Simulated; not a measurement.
Consider the cleavage of the Si–Si bond: `CO[Si](N)([SiH3])Cl` + `[OH][SnH3]` → `[SiH3][O][SnH3]` + `CO[SiH](N)Cl`.

Calculated with an electronic-structure code (gas phase, PBE0-D4/def2-TZVP geometries, no zero-point term in ΔE). CBS: MP2 limit from def2 TZ/QZ plus the TZ coupled-cluster correction, frozen cores. DFT in def2-TZVPP. B3LYP here is the variant with VWN-RPA as its local correlation; programs differ in this. def2 core potentials past Kr. For Sn outer-core shells are correlated without core-valence functions, which leaves a few kJ/mol of doubt a bond. One conformer a species, not always the lowest.

(1) Is it downhill or uphill in electronic energy at CCSD(T)/CBS, and by how much? (Estimate.)

(2) What do these levels give: PBE-D4, r2SCAN-D4, B3LYP-D4, ωB97M-V, MP2/def2-TZVPP, SCS-MP2/def2-TZVPP, CCSD(T)/def2-TZVPP, HF/def2-QZVPP, MP2/def2-QZVPP, SCS-MP2/def2-QZVPP, HF/CBS(def2), MP2/CBS(def2)? (Best estimate.)

Largest T1 diagnostic among the species: 0.014.

Answers

(1) The program gave: Downhill: ΔE = -25.8 kcal/mol.

(2) The program gave: PBE-D4 -18.5, r2SCAN-D4 -23.9, B3LYP-D4 -24.6, ωB97M-V -26.1, MP2/def2-TZVPP -27.7, SCS-MP2/def2-TZVPP -28.9, CCSD(T)/def2-TZVPP -26.1, HF/def2-QZVPP -34.1, MP2/def2-QZVPP -27.7, SCS-MP2/def2-QZVPP -28.9, HF/CBS(def2) -34.2, MP2/CBS(def2) -27.4 kcal/mol.

From PBE to PBE0 (25 % exact exchange), in def2-TZVPP and without D4, ΔE moves by −2.6 kcal/mol. In def2-TZVPP, CCSD(T) changes the Hartree–Fock value by +7.3 kcal/mol (the triples alone add +1.1 kcal/mol) and MP2 changes it by +5.7 kcal/mol.

Wall times of runs on species here (6 to 14 atoms): PBE0-D4/def2-TZVPP single point (4 runs), 0.8 to 3.2 s each on 2 to 4 threads, plus one NVIDIA H100 GPU for one of the runs; CCSD(T)/def2-QZVPP single point, 1.9 min on 4 threads. They ran on AMD EPYC 7R13 or Arm Neoverse V1 (where recorded). Some hosts and some GPUs were shared, and the program was a development build.
